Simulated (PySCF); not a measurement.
## How methods differ on the ionisation energy of Lr⁶⁵⁺

Lr⁶⁵⁺ [Kr] 4d2 (3F) → Lr⁶⁶⁺ [Kr] 4d1 (2D), as a difference of total energies. All numbers are calculated (PySCF 2.14, the spin-free X2C one-electron Hamiltonian (Gaussian nucleus), in an even-tempered Gaussian basis (17 s from 11 bohr⁻², ratio 2.5; 14 p from 14 bohr⁻², ratio 2.5; 8 d from 14 bohr⁻², ratio 2.5; 4 f from 58 bohr⁻², ratio 2.7; 3 g from 88 bohr⁻², ratio 2.7)). Correlated levels: outer shells: [Ar] 3d10 frozen; virtual orbitals above 40 to 60 times the deepest correlated orbital energy dropped. The calculations carry no spin-orbit coupling.

```csv
method,ionisation energy (eV)
UHF,4483.9
LDA,4485.2
PBE,4485.8
PBE0,4485.8
r2SCAN,4485.6
r2SCAN0,4485.6
PW91,4486.2
MP2 (outer shells),4483.5
SCS-MP2 (outer shells),4483.5
```

Spin-orbit coupling is strong in these open shells (close to jj coupling). The scalar numbers leave it out and a first-order estimate fails, so it can dominate the gap to the real levels.

Breit and QED terms and the two-electron picture change are absent.

For comparison: 4540 ± 30 eV (theoretical estimate listed by NIST; NIST Atomic Spectra Database, ionization energies).
